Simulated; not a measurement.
An input meant for B4H4S⁺, that is closo-1-SB4 (no H on S) with one electron fewer (charge 1, doublet).

```yaml
crystal:
  periodic: [false, false, false]
  atoms:
    - {symbol: B, position_ang: [0.253264, 0.804068, 0.705042]}
    - {symbol: B, position_ang: [0.806485, -0.706935, -0.239931]}
    - {symbol: S, position_ang: [1.056389, 0.999827, -0.980282]}
    - {symbol: B, position_ang: [-0.624702, -0.591254, 0.579697]}
    - {symbol: B, position_ang: [-0.667913, 0.273696, -0.828669]}
    - {symbol: H, position_ang: [0.432413, 1.600058, 1.582232]}
    - {symbol: H, position_ang: [1.599700, -1.588117, -0.411651]}
    - {symbol: H, position_ang: [-1.344310, -1.272301, 1.247367]}
    - {symbol: H, position_ang: [-1.511316, 0.480957, -1.653816]}
basis:
  gaussian: {orbitals: aug-cc-pVDZ}
total_charge: 1
magnetization: {spin_polarized: true, initial_magnetization: 1}
hamiltonian: {xc: {name: B97M-V}}
kpoints: {mp_grid: {grid: [2, 2, 2]}}
```

```sh
$ dft run in.yaml --threads 4 --pin off --events-out ev --progress --plain --max-ram 3916MiB
```

Shortened log:

```
Error: invalid value for `basis.gaussian`: such a run doesn't read kpoints; remove what it names
```

(1) What is wrong with this run?

Results:

(1) The input holds a key that doesn't belong there. The program refused the input.

Timing: the calculation behind this (9 atoms in its input) lasted 0.11 s of wall time on 4 threads of Intel Xeon at 2.5 GHz. The host was shared, so the time is rough. The program was a development build.
